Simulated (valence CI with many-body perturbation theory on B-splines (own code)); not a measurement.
The numbers below are computed, except where a source is named.
Ra L: what the settings do

Method: valence CI with perturbative core correlation (CI+MBPT): three valence electrons over a frozen Dirac-Fock core [Kr], radial functions for each j: 6 s, 6 p, 5 d, 5 f, 1 g, with the one-electron correlation potential Σ1 (screened to all orders), the two-electron term Σ2, the three-electron term Σ3, Breit, model QED; selected single and double excitations, second order for the rest, scaled by the run's own slope (own B-spline code, finite nucleus).

The last digits are not significant, and no measured levels were compared; by estimate large intervals hold to a few tenths of a per cent, small ones and those within an open d or f shell to about a per cent. Only levels of the ground parity were solved; by the run's estimate the other parity begins above the list, which can be wrong where configurations are misplaced.

The reference run has the lowest level (4d3/2^3) J=3/2 and an ionisation energy of 2732.91 eV. Its largest variational space holds 2405 state functions.

Levels are named by their leading jj configuration (3d3/2^4 stands for four electrons in 3d with j = 3/2), which in mixed levels can hold well under half, so a name can repeat and another be missing. Letters in brackets count levels of one name in rising energy.

| Level | Reference (cm⁻¹) | Shift (cm⁻¹) |
| --- | --- | --- |
| (4d3/2^2 4d5/2) J=5/2 [a] | 341136 | +136 |
| (4d3/2^2 4d5/2) J=3/2 | 363675 | -43 |
| (4d3/2^2 4d5/2) J=9/2 | 384250 | -475 |
| (4d3/2^2 4d5/2) J=7/2 | 384443 | -309 |
| (4d3/2^2 4d5/2) J=1/2 | 386100 | -151 |
| (4d3/2^2 4d5/2) J=5/2 [b] | 479920 | -436 |
| (4d3/2 4d5/2^2) J=7/2 [a] | 718218 | +224 |
| (4d3/2 4d5/2^2) J=9/2 | 739460 | -53 |
| (4d3/2 4d5/2^2) J=3/2 [a] | 756066 | +280 |
| (4d3/2 4d5/2^2) J=1/2 | 768492 | +146 |
| (4d3/2 4d5/2^2) J=5/2 [a] | 770834 | -168 |
| (4d3/2 4d5/2^2) J=11/2 | 778103 | -545 |

The ionisation energy moves by +0.37 eV.

Task: Which of these changes was made?
A. highest l with Σ1, explicit Σ2 and valence Breit (higher l get mean screening factors) 3 → 0
B. selection threshold (hartree) 2e-08 → 1e-05; scale of Σ2 1 → 1.2
C. scale of Σ1 1 → 0.8
D. highest l in the core sums 6 → 1

Result: B. selection threshold (hartree) 2e-08 → 1e-05; scale of Σ2 1 → 1.2.

Run times: 5 timed runs behind this took 27 to 82 s of wall time each (median 64 s), on one thread of Intel Xeon Platinum 8175M (Skylake/Cascade Lake). The hosts were shared with other jobs, which can slow a run.
